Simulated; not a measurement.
Program: an electronic-structure code.

A structure relaxed at PBE0-D4/def2-TZVP, charge 0, multiplicity 1:

```csv
atom,x (Å),y (Å),z (Å)
O1,0.982,-1.419,-1.393
Si2,-0.170,-0.551,-0.614
F3,-1.468,-0.536,-1.570
Al4,-0.509,-0.746,1.812
C5,0.335,1.305,-0.504
Cl6,-0.126,1.724,1.205
H7,0.986,-1.428,-2.352
H8,-1.975,-0.760,2.419
H9,0.753,-1.075,2.718
H10,-0.211,1.997,-1.144
H11,1.406,1.490,-0.577
```

Task: Give its formula and SMILES.

Result: CH5AlClFOSi, `O[Si](F)([AlH2])CCl`.

Task: Summarise the bond lengths by kind.

Result: 1 × O–Si 1.639 Å; 1 × H–O 0.960 Å; 1 × F–Si 1.612 Å; 1 × Al–Si 2.457 Å; 1 × C–Si 1.926 Å; 2 × Al–H 1.587 to 1.588 Å; 1 × C–Cl 1.818 Å; 2 × C–H 1.089 to 1.090 Å.

Wall time of a run on this molecule: PBE0-D4/def2-TZVP vibrational analysis, 4.8 min. It ran on 4 threads (processor not recorded). Development build of the program.
